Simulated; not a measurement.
All-electron atom: Ni3+ in [Ne] 3s2 3p5 3d7 4f1 (not the ground configuration).

Calculated with a radial shooting solver on a logarithmic mesh with Libxc functionals: non-relativistic Kohn-Sham, exchange-only LDA, spin-polarised, spherical densities, point nucleus; open shells are filled with parallel spins first.

Energy parts (hartree):
total: -1497.22923
kinetic: 1497.22923
electron-nucleus: -3530.65983
Hartree: 592.46185
exchange: -56.26049

Orbitals (lengths in bohr, moments of r in powers of bohr):
orbital  occ.  eigenvalue (hartree)      <r>       <r^4>     <r^2>
1s up       1             -300.0496  0.05492  0.00004161  0.004042
1s down     1             -300.0257  0.05491  0.00004160  0.004042
2s up       1             -37.44818   0.2489    0.009251   0.07303
2s down     1             -37.34106   0.2485    0.009183   0.07280
2p up       3             -33.00822   0.2169    0.006722   0.05770
2p down     3             -32.91660   0.2165    0.006662   0.05748
3s up       1              -6.01809   0.7369      0.6225    0.6249
3s down     1              -5.79465   0.7411      0.6411    0.6326
3p up       3              -4.64546   0.7588      0.7736    0.6747
3p down     2              -4.42624   0.7652      0.8086    0.6873
3d up       5              -2.32403   0.8303       1.577    0.8560
3d down     2              -2.11723   0.8513       1.793    0.9055
4s up       0              -1.46654    2.010       31.15     4.566
4s down     0              -1.36959    2.011       30.81     4.559
4p up       0              -1.15091    2.274       52.38     5.871
4p down     0              -1.05255    2.261       50.81     5.796
4f up       1              -0.42565    4.304       643.8     20.74
4f down     0              -0.32566    4.681        1009     25.05

The highest occupied level is 4f up at -11.582 eV. The configuration is held as typed, so some empty levels lie below it. The electron density at the nucleus is 1.489e+04 e/bohr^3.

Timing: the run behind this took 0.19 s of wall time on one thread (processor not recorded).
